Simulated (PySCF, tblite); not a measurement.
Isomers of C4H9FO3Si. Calculated harmonic vibrations of the isolated species, GFN2-xTB (tblite), most abundant isotopes, no scaling. Against measured fundamentals such values can be off by several per cent, at times by over 20. Modes of hydrogen on silicon can be 10 to 20 % off. One conformer each.

Electronic energies: PBE0/pcSseg-1 single points on the GFN2-xTB geometries (PySCF, gas phase).

| SMILES | electronic energy, lowest = 0 (kJ/mol) |
| --- | --- |
| CO[SiH2]O[C@@H]1C[C@@H](F)O1 | 171.5 |
| F[C@H]1CO[C@H](O[SiH3])OC1 | 229.1 |
| OC[C@@H]1O[C@@H](F)CO[SiH2]1 | 225.8 |
| COCCC(=O)O[SiH2]F | 0.0 |

Problem. How do GFN2-xTB zero-point energies change the relative energies?

Solution. 
```tsv
SMILES	ZPE (kJ/mol)	of it from modes above 1550 cm⁻¹	electronic (kJ/mol)	with ZPE, lowest = 0 (kJ/mol)	lowest mode (cm⁻¹)	rings
COCCC(=O)O[SiH2]F	338.0	162.2	0.0	0.0	32	0
CO[SiH2]O[C@@H]1C[C@@H](F)O1	342.0	151.4	171.5	175.4	50	1
OC[C@@H]1O[C@@H](F)CO[SiH2]1	343.6	154.0	225.8	231.4	50	1
F[C@H]1CO[C@H](O[SiH3])OC1	338.9	146.6	229.1	230.0	60	1
```

The zero-point energies span 5.6 kJ/mol, from `COCCC(=O)O[SiH2]F` to `OC[C@@H]1O[C@@H](F)CO[SiH2]1`. The lowest isomer stays, but the order above it changes.

Problem. And how do the electronic energies of GFN2-xTB itself compare?

Solution. `COCCC(=O)O[SiH2]F` 0.0; `CO[SiH2]O[C@@H]1C[C@@H](F)O1` 82.8; `OC[C@@H]1O[C@@H](F)CO[SiH2]1` 216.0; `F[C@H]1CO[C@H](O[SiH3])OC1` 131.5 kJ/mol, lowest = 0. Against the energies above, taken from the same isomer `COCCC(=O)O[SiH2]F`, the largest difference is 97.6 kJ/mol.

Problem. What do entropy and thermal enthalpy add at 298.15 K and 1 bar (rigid rotor, harmonic oscillator, one conformer each)?

Solution. 
| SMILES | point group | symmetry number | S (J/(mol K)) | H − H(0) (kJ/mol) | ZPE + H − H(0) − TS (kJ/mol) |
| --- | --- | --- | --- | --- | --- |
| COCCC(=O)O[SiH2]F | Cs | 1 | 467.0 | 33.51 | 232.3 |
| CO[SiH2]O[C@@H]1C[C@@H](F)O1 | C1 | 1 | 436.4 | 30.58 | 242.4 |
| OC[C@@H]1O[C@@H](F)CO[SiH2]1 | C1 | 1 | 410.3 | 28.70 | 250.0 |
| F[C@H]1CO[C@H](O[SiH3])OC1 | C1 | 1 | 406.0 | 27.81 | 245.7 |

Wall-clock times with 18 atoms in the input: PBE0/pcSseg-1 NMR shielding in PySCF (4 runs), 53 to 81 s each. They ran on one thread of Arm Neoverse N1 or Arm Neoverse V1. The hosts were shared with other jobs.
